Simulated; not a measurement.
Results of a calculation; reference values are marked as such.
Pd24+, configuration [Ne] 3s1 3p6 3d4 4s1 (not the ground configuration). Level of theory: scalar-relativistic Kohn-Sham, PBEsol, spin-polarised, spherical densities, finite nucleus; open shells are filled with parallel spins first (spin-orbit coupling, left out, can overturn this in heavy ions); Fermi nuclear charge, rms radius 4.5318 fm (a radial shooting solver on a logarithmic mesh with Libxc functionals).

Normalised radial functions P(r) = r R(r), r in bohr:

```
   r/bohr * 3d down (the largest magnitude, 1.84, reaches the edge; | marks zero)
 0.002541 *
  0.00323 *
 0.004107 *
 0.005221 *
 0.006637 *
 0.008505 *
  0.01081 *
  0.01374 *
  0.01747 *
  0.02221 |*
  0.02846 |*
  0.03618 |  *
    0.046 |    *
  0.05848 |       *
  0.07434 |            *
  0.09526 |                    *
   0.1211 |                             *
    0.154 |                                        *
   0.1957 |                                                 *
   0.2488 |                                                      *
   0.3163 |                                                   *
   0.4053 |                                        *
   0.5152 |                         *
    0.655 |            *
   0.8327 |   *
    1.059 |*
    1.356 *
    1.724 *
    2.192 *
```

3d down (empty): eigenvalue -1191.0 eV, 0 radial nodes, <r> = 0.314 bohr, 90 % of the charge inside 0.486 bohr.

Time and hardware: the calculation behind this took 0.16 s (wall time) on one thread (processor not recorded).
